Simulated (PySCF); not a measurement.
**[W(Cl)(CH3)5] (charge 0, multiplicity 1)**

Method: TPSSh-D3(BJ)/def2-TZVP // PBE-D3(BJ)/def2-SVP run with PySCF 2.14.0.

* **HOMO**: -6.88 eV
* **dipole moment**: 1.53 D
* **HOMO–LUMO gap**: 3.64 eV
* **LUMO**: -3.24 eV
* **charge on the central atom (Mulliken)**: 0.87 e
* **total energy**: -727.0022 Ha
* **cost**: very roughly 29 core-minutes

```xyz
22

W      0.0685    -0.0703     0.2795
Cl    -1.2500    -1.0270     1.9583
C     -0.1492     0.5946    -1.7965
H      0.1629    -0.1133    -2.5846
H      0.4893     1.5038    -1.8763
H     -1.1988     0.9051    -1.9807
C     -0.5203    -1.9179    -0.7249
H     -0.0977    -2.0820    -1.7311
H     -1.6290    -1.8601    -0.7951
H     -0.2568    -2.7711    -0.0656
C     -0.9776     1.7877     0.4246
H     -2.0343     1.6894     0.1030
H     -0.5134     2.6386    -0.1105
H     -0.9701     1.9979     1.5179
C      1.9102    -0.7108    -0.7348
H      1.8108    -1.0873    -1.7682
H      2.2921    -1.5346    -0.0916
H      2.6641     0.1039    -0.7243
C      1.6287     0.4811     1.6225
H      2.1590     1.3602     1.1964
H      2.3709    -0.2892     1.9014
H      1.0871     0.8090     2.5374
```
Charge 0, spin multiplicity 1.
